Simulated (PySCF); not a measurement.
Ga(OH)(OMe)(NH2) (CH6GaNO2), SMILES C[O][Ga]([OH])[NH2]. Atoms are numbered in the order given.

```xyz
11

Ga     0.1392     0.0896     0.3301
O      1.3784    -0.3292     1.5311
H      1.3971     0.2572     2.2929
O      0.1108    -0.9557    -1.1075
C     -0.7818    -0.7755    -2.1627
H     -0.6982     0.2213    -2.6402
H     -0.5727    -1.5254    -2.9447
H     -1.8411    -0.9081    -1.8639
N     -0.9957     1.4886     0.4802
H     -1.0968     2.0481     1.3166
H     -1.7564     1.6409    -0.1693
```
Charge 0, spin multiplicity 1.

The structure is a stationary point at PBE0-D3(BJ)/def2-SVP. The structure was generated by enumeration; whether it is a known compound was not checked. One conformer was computed; it need not be the lowest.

Level of theory: PBE0/def2-TZVP (PySCF).

ESP charges are fitted to the potential on shells at 1.4 to 2.0 van der Waals radii. Atomic charges (e):

```
atom    IAO  Mulliken  meta-Löwdin  Löwdin  ESP fit
----  -----  --------  -----------  ------  -------
Ga1    1.14      0.65            ?    0.09     1.09
O2    -0.77     -0.54            ?   -0.19    -0.79
H3     0.36      0.31            ?    0.17     0.41
O4    -0.62     -0.37            ?    0.01    -0.40
C5    -0.19     -0.23        -0.11   -0.40    -0.22
H6     0.11      0.11         0.09    0.10     0.10
H7     0.15      0.13         0.12    0.11     0.12
H8     0.11      0.10         0.09    0.10     0.08
N9    -0.85     -0.65        -0.71   -0.31    -1.21
H10    0.27      0.24         0.24    0.16     0.41
H11    0.28      0.25         0.24    0.16     0.42
```

Question: What belongs in the gaps? (Estimate from the structure and the level; the computed values follow.)

Answer: 
- Ga1, meta-Löwdin: 1.00
- O2, meta-Löwdin: -0.72
- H3, meta-Löwdin: 0.34
- O4, meta-Löwdin: -0.58
